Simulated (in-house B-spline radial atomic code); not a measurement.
**Pu2+: [Kr] (4d3/2)3 (4d5/2)6 4f14 5s2 5p6 5d10 5f6 6s2 6p6 7s1 (with a hole in an inner shell)**

Method: Dirac-Kohn-Sham relativistic LDA, spherical fractional occupations, Fermi nucleus of rms radius 5.8948 fm. Calculated with a radial B-spline atomic code at the basis-set limit.

Screening seen three ways: the hydrogenic charge with the same mean radius, Z_r = [3n² - l(l+1)]/(2<r>), the one with the same energy, Z_e = n√(-2ε), and Slater's rules. Values are occupation-weighted means over j. An effective charge above Z reflects the relativistic contraction of the inner shells.

| shell | electrons | ε (eV) | <r> (bohr) | Z_r | Z_e | Slater |
| --- | --- | --- | --- | --- | --- | --- |
| 1s | 2 | -120960 | 0.0133 | 112.78 | 94.29 | 93.70 |
| 2s | 2 | -22842 | 0.05497 | 109.16 | 81.95 | 89.85 |
| 2p | 6 | -19283 | 0.05132 | 97.43 | 75.29 | 89.85 |
| 3s | 2 | -5844.8 | 0.1431 | 94.36 | 62.18 | 82.75 |
| 3p | 6 | -4841.8 | 0.1466 | 85.26 | 56.59 | 82.75 |
| 3d | 10 | -3832.9 | 0.1348 | 77.89 | 50.35 | 72.85 |
| 4s | 2 | -1536.3 | 0.3096 | 77.52 | 42.50 | 66.25 |
| 4p | 6 | -1201.7 | 0.3315 | 69.38 | 37.59 | 66.25 |
| 4d | 9 | -823.62 | 0.3459 | 60.72 | 31.12 | 55.20 |
| 4f | 14 | -456.58 | 0.338 | 53.26 | 23.17 | 44.45 |
| 5s | 2 | -361.59 | 0.6358 | 58.98 | 25.78 | 37.20 |
| 5p | 6 | -253.38 | 0.71 | 51.41 | 21.58 | 37.20 |
| 5d | 10 | -129.55 | 0.83 | 41.56 | 15.43 | 23.85 |
| 6s | 2 | -67.649 | 1.393 | 38.76 | 13.38 | 12.15 |
| 6p | 6 | -41.194 | 1.701 | 31.17 | 10.44 | 12.15 |
| 5f | 6 | -22.113 | 1.251 | 25.18 | 6.37 | 15.25 |
| 7s | 1 | -16.529 | 3.337 | 22.03 | 7.72 | 4.20 |

The least bound orbital is 7s1/2 at -16.53 eV, and it is also the most diffuse (<r> = 3.337 bohr). The part-filled 4d shell lies below the filled 6p shell in orbital energy.

For the 1s electron the small component carries 13.3 % of the norm, the zero-frequency Breit interaction raises the level by 545.2 eV, self-energy by 378.2 eV, and vacuum polarisation lowers it by 97.1 eV.

Timing: the run behind this took 1.3 s on one thread (processor not recorded).
